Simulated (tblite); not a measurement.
Species: C5H9O2 (doublet state).
Z-matrix (Å and degrees, GFN2-xTB geometry), rows numbered from 1:
```
C 
O   1  1.4072
C   2  1.4076  1  113.57
C   3  1.4970  2  114.78  1   -78.81
C   4  1.3319  3  124.99  2   -13.90
C   5  1.4968  4  122.80  3  -179.25
O   6  1.3075  5  119.48  4    -3.70
H   1  1.0881  2  106.46  3   177.41
H   1  1.0952  2  111.83  3    57.78
H   1  1.0972  2  110.95  3   -63.70
H   3  1.1017  2  110.50  1    45.61
H   3  1.0976  2  105.70  1   161.65
H   4  1.0820  3  116.14  2   167.40
H   5  1.0814  4  120.97  3    -0.22
H   6  1.1235  5  108.72  4  -131.86
H   6  1.1241  5  107.26  4   122.28
```

Computed values, GFN2-xTB/tblite, gas phase, harmonic and unscaled. The method is semi-empirical: single wavenumbers can be off by several per cent or more. One conformer, not necessarily the lowest. Open shells enter through the occupations alone, without spin polarisation, and single modes of such species can be off by tens of per cent.

Harmonic wavenumbers (cm⁻¹): 57.5, 111.7, 137.5, 171.5, 189.0, 217.4, 241.7, 398.6, 546.3, 565.8, 699.4, 720.8, 895.8, 931.4, 977.2, 989.3, 1040.2, 1059.8, 1117.9, 1131.9, 1147.8, 1192.8, 1213.0, 1239.6, 1245.1, 1278.3, 1321.9, 1332.1, 1404.6, 1424.3, 1469.9, 1491.3, 1656.4, 2506.2, 2612.1, 2846.6, 2903.5, 2910.4, 2935.5, 3031.0, 3064.5, 3074.4.

A = 6744, B = 1191, C = 1103 MHz; mass 101.060 u (most abundant isotopes); point group C1, symmetry number 1; spin multiplicity 2.

Zero-point energy?

Half the sum of the wavenumbers: 27751 cm⁻¹ = 331.98 kJ/mol.

What is S at 200 K and 1 bar for an ideal gas of classical rigid rotors and harmonic oscillators?

Translation 158.12, rotation 112.11, vibration 62.94, spin (R ln 2) 5.76: S = 338.9 J/(mol K).

And Cp and H(200 K) − H(0)?

Cp = 100.27 J/(mol K), of which vibrations give 67.01 (their classical limit is 42 R = 349.2); H(200 K) − H(0) = 13.71 kJ/mol without the zero-point energy, 7.06 from vibrations.

What must be added to the electronic energy to get the Gibbs energy at 200 K and 1 bar?

ZPE + [H(200 K) − H(0)] − T·S = 331.98 + 13.71 − 67.79 = 277.90 kJ/mol.

Blend soft modes into free rotors: weight 1/[1 + (100 cm⁻¹/ν̃)⁴] for the oscillator and the rest for a rotor with moment μB/(μ + B), μ = h/(8π²ν), B = 10⁻⁴⁴ kg m². What vibrational entropy results?

60.30 J/(mol K) in place of 62.94, which changes −T·S at 200 K by +0.53 kJ/mol.

Which modes carry the vibrational entropy at 200 K?

57.5 cm⁻¹: 15.71; 111.7 cm⁻¹: 10.35; 137.5 cm⁻¹: 8.74; 171.5 cm⁻¹: 7.08; 189.0 cm⁻¹: 6.37; 217.4 cm⁻¹: 5.39 J/(mol K); the other 36 give 9.30 together.

Hindered rotation and anharmonicity are outside this model. Other conformers, if any are populated, would add a mixing term that is left out. The structure is chiral; the term R ln 2 for an equal mix with its mirror image is left out.

The run took 0.43 s wall on Arm Neoverse V1, one thread, shared host. This covers the Hessian and the dipole derivatives.
